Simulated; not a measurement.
Values are calculated unless marked as measured or tabulated.
All-electron atom: Ac XLIV in [Kr] 4d10.

Level of theory: Dirac Kohn-Sham, PBE, spin-unpolarised, spherical densities, point nucleus (a radial shooting solver on a logarithmic mesh with Libxc functionals).

Energy parts (eV):
| part | energy |
|---|---|
| total | -670332.05 |
| kinetic | 814804.63 |
| electron-nucleus | -1630587.01 |
| Hartree | 155589.05 |
| exchange-correlation | -10138.72 |

Orbitals (lengths in bohr, moments of r in powers of bohr; r(90%) holds 90 % of the orbital's charge):
orbital  occ.  eigenvalue (eV)  r(90%)  small-component weight
1s1/2       2        -108785.7  0.0264                1.18e-01
2s1/2       2        -21608.95  0.0938                2.76e-02
2p1/2       2        -20877.88  0.0815                2.77e-02
2p3/2       4        -17627.51  0.0945                2.38e-02
3s1/2       2        -6793.189   0.226                9.56e-03
3p1/2       2        -6467.000   0.218                9.49e-03
3p3/2       4        -5713.563   0.242                8.36e-03
3d3/2       4        -5198.691   0.217                8.20e-03
3d5/2       6        -5043.266   0.223                7.91e-03
4s1/2       2        -2913.692   0.451                3.93e-03
4p1/2       2        -2768.855   0.451                3.85e-03
4p3/2       4        -2538.656   0.488                3.47e-03
4d3/2       4        -2311.915   0.482                3.30e-03
4d5/2       6        -2265.390   0.492                3.21e-03
5s1/2       0        -1595.697   0.780                1.95e-03
5p1/2       0        -1527.809   0.789                1.90e-03
5p3/2       0        -1435.712   0.838                1.76e-03

The highest occupied level is 4d5/2 at -2265.4 eV. For comparison, the ionisation energy in NIST's Atomic Spectra Database is 2298 eV (theoretical). In exact Kohn-Sham theory the highest level is minus the ionisation energy, but local and semilocal functionals leave it too shallow, through self-interaction and a potential that decays too fast; potentials with the right tail come closer. Summed over all electrons, <r^2> = 2.754 bohr^2, which gives a Langevin (diamagnetic) susceptibility term of -2.18 x 10^-6 cm^3/mol.

The run behind this took 0.15 s of wall time on one thread (processor not recorded).
